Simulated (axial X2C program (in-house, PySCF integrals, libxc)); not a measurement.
# Which molecule has these constants?

Computed with an axial X2C code built on PySCF integrals, spin-free (one-electron X2C) or two-component (2c: spin–orbit coupling with atomic mean-field Coulomb and Gaunt terms, which also bring small scalar terms), in Dyall basis sets with cores contracted in-house; open shells are unrestricted.

A two-component CCSD(T) calculation in a Dyall 3-zeta basis gave Re = 1.732 Å, ωe = 1980.9 cm⁻¹, De = 2.38 eV, Ω = 0.

Task: Which molecule is it?
A. TsH
B. HCl
C. HF
D. HI
E. HAt

Result: E. The others have TsH 1.962 Å and 1506.5 cm⁻¹ (Ω = 0); HCl 1.279 Å and 2990.0 cm⁻¹ (Ω = 0); HF 0.921 Å and 4111.3 cm⁻¹ (Ω = 0); HI 1.615 Å and 2301.7 cm⁻¹ (Ω = 0).

Frozen shells (counts by l): HAt At 5s4p3d1f, H none, 8 electrons correlated; TsH Ts 6s5p3d2f, H none, 18 electrons correlated; HCl Cl 2s1p, H none, 8 electrons correlated; HF F 1s, H none, 8 electrons correlated; HI I 4s3p2d, H none, 8 electrons correlated. Coupled cluster in natural virtuals with an MP2 remainder. Where the outer core of a metal is frozen, bonds come out longer and ionisation energies lower.

Each entry is the lowest single determinant of a limited PBE0 search at one distance. De goes to single-determinant-based atoms at the same level (for ions the charge split of lowest energy) and is withheld (n/a) where an atom does not fit its ground term or J level. Main or longest-lived isotopes.

Run times: 5 timed runs behind this (inputs of 2 atoms) took 10 s to 3 min of wall time each (median 11 s), on one thread of various Arm Neoverse and Intel Xeon processors (where recorded). Some hosts were shared, so the times are rough.
